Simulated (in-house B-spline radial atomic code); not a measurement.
The outermost shell (largest non-relativistic mean radius) with and without relativity; Dirac values are averaged over j. Computed with an all-electron radial atomic-structure program (B-spline basis): non-relativistic Hartree-Fock and Dirac-Hartree-Fock, averages of the configuration (point nuclei without relativity, finite nuclei with it).

For ions that NIST doesn't list, the configuration is carried over from the isoelectronic series.

```
 ion           configuration  outermost shell  radius non-relativistic (bohr)  radius Dirac (bohr)  radius change (%)  level non-relativistic (eV)  level Dirac (eV)  spin-orbit splitting (eV)
Ge3+           [Ar] 3d10 4s1               4s                          1.9234               1.8963            -1.4096                      -44.074           -44.728                          -
Ru3+                [Kr] 4d5               4d                          1.4221               1.4337            0.81431                      -44.656           -44.073                    0.40289
Am3+                [Rn] 5f6               6p                          1.7808               1.6741            -5.9928                      -51.606           -55.679                      12.48
Og3+  [Rn] 5f14 6d10 7s2 7p3               7p                          2.5089               2.3195            -7.5493                      -34.788           -37.769                     13.337
```

Timing: 8 timed runs behind this needed 0.05 to 2.3 s of wall time each (median 0.67 s), on one thread (processor not recorded).
